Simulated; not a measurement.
Consider the ligand exchange at the Si–F bond: `BC[SiH](F)Cl` + NH₃ → `BC[SiH](N)Cl` + H–F.

Gas-phase electronic energies from the program, PBE0-D4/def2-TZVP geometries. CCSD(T)/CBS adds triple-zeta CCSD(T) − MP2 to the extrapolated MP2 energy (def2 sets, frozen cores). This one scheme is used for every species. Functionals use def2-TZVPP. One conformer a species, not always the lowest.

(1) Is it downhill or uphill in electronic energy at CCSD(T)/CBS, and by how much? (Best estimate.)

(2) What do these levels give: PBE0-D4, MP2/def2-TZVPP, SCS-MP2/def2-TZVPP, CCSD/def2-TZVPP, MP2/def2-QZVPP, SCS-MP2/def2-QZVPP? (An estimate is asked.)

Largest T1 diagnostic among the species: 0.011.

Results:

(1) The program gave: Uphill: ΔE = +18.9 kcal/mol.

(2) The program gave: PBE0-D4 18.1, MP2/def2-TZVPP 18.3, SCS-MP2/def2-TZVPP 19.5, CCSD/def2-TZVPP 19.6, MP2/def2-QZVPP 18.3, SCS-MP2/def2-QZVPP 19.5 kcal/mol.

In def2-TZVPP, CCSD(T) changes the Hartree–Fock value by −3.5 kcal/mol (the triples alone add −0.5 kcal/mol) and MP2 changes it by −4.2 kcal/mol. The D4 term adds −1.7 kcal/mol with B3LYP and −0.9 kcal/mol with PBE0; it sums over pairs of atoms, weighted by their polarisabilities, and B3LYP, whose exchange is more repulsive, gets the larger term.

B3LYP here is the variant with VWN-RPA as its local correlation; programs differ in this.

Wall-clock times of runs on species here (2 to 12 atoms): PBE0-D4/def2-TZVPP single point (4 runs), 0.15 to 3.4 s each; CCSD(T)/def2-TZVPP single point (4 runs), 0.25 s to 2.8 min each. They ran on 2 to 4 threads of AMD EPYC 7R13 or Arm Neoverse V2 (where recorded). Some hosts were shared, and the program was a development build.
